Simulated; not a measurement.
SiMeF3 (CH₃F₃Si) was relaxed with PBE-D4 (def2-SVP) in these states: charge +1 doublet, neutral singlet. The geometries follow in no particular order.

A:

| atom | x (Å) | y (Å) | z (Å) |
| --- | --- | --- | --- |
| Si1 | 0.2444 | -0.2981 | -0.7485 |
| C2 | -0.2910 | 0.3549 | 0.8913 |
| H3 | 0.5637 | 0.3845 | 1.5955 |
| H4 | -1.0806 | -0.2886 | 1.3268 |
| H5 | -0.6943 | 1.3815 | 0.7878 |
| F6 | -0.9862 | -0.3672 | -1.8005 |
| F7 | 0.8527 | -1.7954 | -0.6314 |
| F8 | 1.3913 | 0.6284 | -1.4208 |

B:

Cartesian coordinates in Å:
```
Si -0.549 -0.710 0.428
C 0.615 0.795 -0.479
H 0.305 1.642 0.169
H 0.183 0.731 -1.499
H 1.614 0.343 -0.305
F -0.172 -1.972 -0.454
F -2.013 -0.133 0.233
F 0.017 -0.695 1.908
```

Q: Judge from the bond lengths which geometry belongs to which state (an estimate).

A: A is the neutral singlet (Si1–C2 1.844 Å, Si1–F8 1.620 Å, Si1–F7 1.620 Å); B is the charge +1 doublet (Si1–C2 2.107 Å, Si1–F8 1.586 Å, Si1–F7 1.586 Å).

Cost: of two timed runs behind this (PBE-D4/def2-SVP relaxation; inputs of 8 atoms), the shorter took 4 s of wall time and the longer 9.5 s, on 4 threads of Arm Neoverse V2. The hosts were shared, so the times are rough. The program was a development build.
